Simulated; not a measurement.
Reactions of `FCC(F)=CC(F)(F)F`.

Isolated molecules relaxed with PBE0-D4/def2-TZVP; ΔE leaves out vibrations. CBS: MP2 limit from def2 TZ/QZ plus the TZ coupled-cluster correction, frozen cores. This one scheme is used for every species. Double bonds are as drawn, so ΔE can hold a change between cis and trans. Functionals use def2-TZVPP. B3LYP here is the variant with VWN-RPA as its local correlation; programs differ in this. One conformer a species, not always the lowest.

```
                                                           reaction  r2SCAN-D4 (kJ/mol)  B3LYP-D4 (kJ/mol)  B2PLYP (kJ/mol)  MP2/CBS(def2) (kJ/mol)  CCSD(T)/CBS(def2) (kJ/mol)
          `FC/C(F)=C\C(F)(F)F` + `OCF` → `FCOCF` + `F/C=C/C(F)(F)F`                   7                  6                4                      12                           9
        `FC/C(F)=C\C(F)(F)F` + `OBCl` → `FC(F)(F)OBCl` + `C=C(F)CF`                  11                 14               11                      18                          14
             `FC/C(F)=C\C(F)(F)F` + HCl → `FC(F)(F)Cl` + `C=C(F)CF`                  31                 34               33                      36                          37
`FC/C(F)=C\C(F)(F)F` + `NC[SiH3]` → `FCNC[SiH3]` + `F/C=C/C(F)(F)F`                 -16                -17              -18                     -16                         -15
```

Largest T1 diagnostic: 0.012, for `F/C=C/C(F)(F)F`.

Wall times of runs on species here (2 to 13 atoms): PBE0-D4/def2-TZVPP single point (11 runs), 0.2 to 9.5 s each on 2 to 4 threads, plus one NVIDIA H100 GPU for one of the runs; PBE0-D4/def2-TZVP vibrational analysis (10 runs), 1.5 s to 6.8 min each on 2 to 4 threads, plus one NVIDIA H100 GPU for 2 of the runs. They ran on AMD EPYC 7R13 or Arm Neoverse V2 (where recorded). Some hosts and some GPUs were shared, and the program was a development build.
